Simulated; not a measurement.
Which method gave which barrier?

Saddle point of CH$_{6}$AlFS, singlet (CH₄AlF ([CH3][AlH][F]) + H₂S → CH₄AlFS ([CH3][Al]([F])[SH]) + H₂; bonds formed: H2–H5; dative contacts that become bonds: Al1–S6; bonds broken: Al1–H2, H5–S6), PBE0-D4/def2-TZVP structure:

| atom | x (Å) | y (Å) | z (Å) |
| --- | --- | --- | --- |
| Al1 | -0.0653 | -0.4104 | 0.3533 |
| H2 | -1.3946 | -1.0387 | -0.4998 |
| C3 | 1.5064 | -0.0508 | -0.7160 |
| F4 | -0.0404 | -1.0670 | 1.8748 |
| H5 | -1.7804 | 0.0553 | -0.2360 |
| S6 | -1.5786 | 1.4619 | 0.4464 |
| H7 | 1.2411 | 0.4233 | -1.6649 |
| H8 | 2.0516 | -0.9705 | -0.9450 |
| H9 | 2.1907 | 0.6182 | -0.1867 |
| H10 | -2.1307 | 0.9785 | 1.5737 |

Basis: def2-TZVPP, with def2-QZVPP for the basis limit; cores frozen in the correlated methods. B3LYP uses VWN-RPA correlation. Extrapolation: Hartree–Fock as exp(−7.88 √X), correlation as X^−2.97. Four methods, as single points on the PBE0-D4 structures, gave these electronic barriers from the start structure: 4.43, 13.57, 16.08, 26.06 kcal/mol.

(1) The methods were, in alphabetical order, B3LYP-D4, CCSD(T), HF, SPW92. Which gave which? (A judgement: the text doesn't fix the answer.)

T1 diagnostic: at most 0.012.

## Answers

(1) The calculation gives: SPW92 4.43; B3LYP-D4 13.57; CCSD(T) 16.08; HF 26.06 kcal/mol. For comparison, CCSD(T) at an estimated basis limit (MP2 extrapolated from triple and quadruple zeta, plus CCSD(T) − MP2 in triple zeta) gives 15.31 kcal/mol.

Exchanges of this kind with a chalcogen hydride build sulfide and selenide films.

Labels in which every atom is bracketed show which atoms are joined, not bond orders.

For scale, one of the runs: CCSD(T)/def2-TZVPP, 230 basis functions (an equivalent command: `dft run in.yaml --threads 4`). The run took 84 s on 4 CPU threads (shared host), with 3.8 GiB of host memory at its peak.
